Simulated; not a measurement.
The technetium ion Tc4+, configuration [Kr] 4d3. All-electron calculation, scalar-relativistic Kohn-Sham, exchange-only LDA, spin-unpolarised, spherical densities, finite nucleus; Fermi nuclear charge, rms radius 4.4112 fm. Program: a radial shooting solver on a logarithmic mesh with Libxc functionals.

Local quantities along the radius. ELF = 1/(1 + alpha^2) is the electron localisation function; alpha = (tau - tau_W)/tau_unif compares the Pauli kinetic energy density with that of the uniform gas. tau is taken from the large components.

r (bohr)	ELF	alpha
0.002272	0.999	0.02262
0.002958	0.999	0.02396
0.003852	0.999	0.02621
0.005016	0.999	0.02984
0.006531	0.999	0.03564
0.008505	0.998	0.04519
0.01107	0.996	0.06175
0.01442	0.991	0.09262
0.01878	0.976	0.1554
0.02445	0.920	0.2947
0.03184	0.729	0.6101
0.04179	0.413	1.192
0.05441	0.312	1.484
0.07085	0.483	1.035
0.09226	0.717	0.6280
0.1201	0.758	0.5649
0.1564	0.529	0.9433
0.2037	0.287	1.576
0.2652	0.494	1.012
0.3454	0.754	0.5711
0.4497	0.730	0.6075
0.5856	0.339	1.397
0.7625	0.240	1.778
1.001	0.710	0.6394
1.303	0.748	0.5808
1.697	0.463	1.077
2.21	0.113	2.803
2.877	0.013	8.774
3.747	0.001	36.18
4.879	0.000	260.3

On this mesh the ELF has minima near r = 0.054, 0.20, 0.67 bohr, which separate the shells, and maxima near 0.10 (0.76), 0.40 (0.78), 1.1 (0.78).

Self-consistent cycle (total energy in hartree, residual of the potential): 1: -4262.999437, 1e+01; 2: -4270.803014, 7e+00; 3: -4273.891291, 4e-01; 4: -4273.908671, 3e-01; 5: -4273.913418, 9e-03; 6: -4273.913491, 5e-04; 7: -4273.913509, 8e-04; 8: -4273.913506, 1e-04; 9: -4273.913506, 5e-05; 10: -4273.913506, 2e-05; 11: -4273.913506, 4e-07; 12: -4273.913506, 2e-07; 13: -4273.913506, 7e-09.

Timing: the run behind this took 0.12 s of wall time on one thread (processor not recorded).
